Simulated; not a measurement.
```yaml
crystal:
  periodic: [false, false, false]
  atoms:
    - {symbol: Si, position_ang: [-0.873478, 1.167241, 0.192360]}
    - {symbol: C, position_ang: [0.001011, -0.425257, 0.673544]}
    - {symbol: Al, position_ang: [1.206262, -1.160999, -0.580786]}
    - {symbol: Cl, position_ang: [0.568917, -2.239341, -2.240489]}
    - {symbol: H, position_ang: [-1.633659, 0.955833, -1.052360]}
    - {symbol: H, position_ang: [-1.781284, 1.681012, 1.208546]}
    - {symbol: H, position_ang: [0.165689, 2.221485, -0.131018]}
    - {symbol: H, position_ang: [0.473245, -0.267727, 1.653305]}
    - {symbol: H, position_ang: [-0.845115, -1.117862, 0.777429]}
    - {symbol: H, position_ang: [2.837444, -0.895762, -0.447332]}
basis:
  gaussian: {orbitals: def2-SVPD}
hamiltonian: {xc: {name: SVWN5}}
```

```sh
$ dft run in.yaml --threads 2 --pin off --events-out ev --progress --plain --max-ram 4352MiB
```

Output, abridged:

```
Functional definition: SVWN5
1286 factors; their error is unknown
mean field evaluation 1: about -28003.7039 eV, gradient 6.1e1 eV
mean field evaluation 2: about -27983.1950 eV, gradient 9.4e1 eV
mean field evaluation 4: about -28012.9721 eV, gradient 6.7e0 eV
mean field evaluation 8: about -28013.1009 eV, gradient 1.3e-1 eV
mean field evaluation 16: about -28013.0459 eV, gradient 1.4e-4 eV
mean field -28013.04585581 eV, -1029.4604472765 hartree, gradient 4.7e-5 eV, S^2 0.000000; 0 other end points of the search recorded, 0 dependent functions left out
reference -28013.04590914 eV, -1029.4604492363 hartree; 28, 28 occupied and 115, 115 virtual orbitals, 1286 factors
Total energy: -28013.04590914 eV, -1029.4604492363 hartree
```

Run time 2.1 s (2 threads of an Intel Xeon Platinum 8259CL on a shared host); peak host memory 0.19 GiB.
